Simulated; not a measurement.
Harmonic frequencies (cm⁻¹) at PBE0-D4/def2-TZVP from the program: 80, 138, 204, 206, 261, 304, 457, 468, 655, 667, 755, 904, 928, 930, 961, 985, 1054, 1154, 1174, 1289, 1388, 1410, 1482, 1483, 1730, 2199, 2206, 2214, 3038, 3090, 3140, 3159, 3892.

Each molecule was computed in one conformer, which needn't be the lowest.

Which molecule is it?
A. `CC[Si]OC`
B. `C=C(C)O[SiH3]`
C. `CC(C)[Si]O`
D. `C/C([SiH3])=C\O`

D.

Wall-clock times of runs on species here: PBE0-D4/def2-TZVP vibrational analysis (4 runs), 2.5 to 3.4 min each. They ran on 4 threads of Arm Neoverse V2 or Intel Xeon Platinum 8488C (where recorded). Some shared hosts; development build.
